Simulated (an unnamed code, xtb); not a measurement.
CH4BISi: which of two isomers lies lower

We compare a, `B=C[SiH2]I`, a singlet, with b, `[SiH2]=CBI`, a singlet. Both are isolated molecules in the gas phase, relaxed with B3LYP-D3(BJ)/def2-SVP, each in the lowest conformer that the search found.

a (Å):

```xyz
8

C    -2.9008   -0.2784    0.2847
B    -3.8219   -1.2726    0.0319
I    -2.6067    2.6691   -1.7648
Si   -2.0556    0.2966   -1.2563
H    -2.6252    0.1919    1.2315
H    -4.5871   -2.1180   -0.2872
H    -0.5742    0.2486   -1.1382
H    -2.5012   -0.5151   -2.4214
```

b (Å):

```xyz
8

C    -0.5175    0.0492   -0.9438
B    -0.5715    1.2975   -0.1014
I    -1.3224    3.1595   -0.9024
Si    0.0985   -1.3843   -0.2003
H    -0.2124    1.3517    1.0461
H     0.5593   -1.3948    1.2067
H     0.2203   -2.6992   -0.8806
H    -0.8511    0.0293   -1.9861
```

Runs give these differences E(b) − E(a): GFN2-xTB −4.38 kcal/mol; HF/STO-3G +10.77 kcal/mol (at GFN2-xTB geometries); r2SCAN-D4/def2-SVP +0.92 kcal/mol (at GFN2-xTB geometries).

Question: Which of the two would you expect CCSD(T)/def2-SVP + ΔMP2/def2-TZVPP electronic energies to favour?

Answer: Not settled: CCSD(T)/def2-SVP + ΔMP2/def2-TZVPP gives E(b) − E(a) = +1.92 kcal/mol, but this leans on the basis-set step: CCSD(T) alone gives −1.49 kcal/mol.

How the difference moves with the method:

| level | geometry | E(b) − E(a) (kcal/mol) | departure from the last row (kcal/mol) | job, with rough time for the two |
| --- | --- | --- | --- | --- |
| GFN2-xTB | GFN2-xTB | −4.38 | −6.30 | optimisation |
| HF/STO-3G | GFN2-xTB | +10.77 | +8.85 | single point, 3.2 s |
| r2SCAN-D4/def2-SVP | GFN2-xTB | +0.92 | −1.00 | single point, 8.7 s |
| B3LYP-D3(BJ)/def2-SVP | B3LYP-D3(BJ)/def2-SVP | +0.33 | −1.59 | optimisation, 2.8 min |
| HF/def2-SVP | B3LYP-D3(BJ)/def2-SVP | +4.84 | +2.93 | part of the CCSD(T) run |
| MP2/def2-SVP | B3LYP-D3(BJ)/def2-SVP | −1.43 | −3.35 | part of the CCSD(T) run |
| CCSD(T)/def2-SVP | B3LYP-D3(BJ)/def2-SVP | −1.49 | −3.41 | single point |
| CCSD(T)/def2-SVP + ΔMP2/def2-TZVPP | B3LYP-D3(BJ)/def2-SVP | +1.92 |  | single point, 82 s |

As drawn, b has 1 C=Si, 1 C–B, 1 B–I in place of 1 C=B, 1 C–Si, 1 I–Si.

GFN2-xTB, MP2/def2-SVP, CCSD(T)/def2-SVP put the two in the other order. B3LYP-D3(BJ)/def2-SVP finds them nearly level. The largest departure from CCSD(T)/def2-SVP + ΔMP2/def2-TZVPP is that of HF/STO-3G, 8.85 kcal/mol. The last row adds to CCSD(T) the change of the MP2 difference between the two basis sets, here +3.41 kcal/mol, a large step that makes the value less sure.

With harmonic frequencies from B3LYP-D3(BJ)/def2-SVP (ideal gas, rigid rotor, one conformer each, 600 K, 1 atm): on the last row, ΔE + ΔZPE = +2.40, ΔH = +2.01, ΔG = +3.14 kcal/mol.

The correlated steps freeze 11 core orbitals; the filled d shell of I is correlated, in a basis made for valence electrons. Atoms past krypton carry core potentials in the def2 sets, other sets are all-electron and non-relativistic, and no spin–orbit term is included. Mirror images aren't counted in ΔG. Programs: unnamed code, xtb 6.7.1; the last row on 1 thread of Intel(R) Xeon(R) Processor @ 2.50GHz (Skylake/Cascade Lake) on a shared host.

Wall times with 8 atoms in the input: unnamed code (12 runs), 1.6 s to 5.5 min each. They ran on one thread of Intel Xeon at 2.5 GHz (Skylake/Cascade Lake). The times give a sense of scale. The machines were shared, and the unnamed code was a development build.
